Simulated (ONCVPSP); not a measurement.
**Building the ONCV potential for Tl (LDA (Perdew-Zunger), scalar-relativistic).**

- Element: Tl (Z = 81)
- Generator: ONCVPSP 4.0.1
- Type: optimised norm-conserving Vanderbilt (ONCV)
- Functional: LDA (Perdew-Zunger)
- Relativity: scalar-relativistic
- Frozen core: [Xe] 4f14 5d10
- Valence charge: 3
- Reference configuration: 6s2 6p1
- Partial waves: 6s: rc 1.75 bohr, ncon 4, nbas 8, qcut 3.2 1/bohr, 2 projectors, debl 1.1 Ha; 6p: rc 2.85 bohr, ncon 3, nbas 8, qcut 2.4 1/bohr, 1 projector; d scattering state at 0.03 Ha: rc 1.75 bohr, ncon 4, nbas 7, qcut 6 1/bohr, local
- Local potential: the d channel
- Core correction: none

All-electron outer shells of the reference configuration (LDA (Perdew-Zunger), scalar-relativistic, ld1.x):

```csv
shell,level (eV),outermost node (bohr),outermost maximum (bohr)
5p,-76.26,0.50,0.90
5d,-15.62,0.53,1.11
6s,-9.83,1.04,2.08
6p,-2.58,1.23,2.91
```

(1) Estimate the cutoffs (Ha) at which the residual kinetic energy of the hardest occupied pseudo-wave falls to 1 and 0.1 mHa per electron.

(2) What does a ghost test show?

(3) Which valence shell sets the plane-wave cutoff?

Answers

(1) 17 Ha and 55 Ha.

(2) Ghosts flagged at negative energy: s at -72.7 eV, p at -5.9 eV; GHOST(+) flagged for s at 346.0 eV. A true bound ghost makes a file unfit for plane-wave use.

(3) 6s: 17 Ha for 1 mHa per electron, against 2 Ha for 6p.

Its largest configuration-test error is +1.9 meV (6s2 6p0.5). 3 of 4 tests not solved or not reliable.

The ONCVPSP run behind this took 4.3 s (wall time) on one thread (processor not recorded).
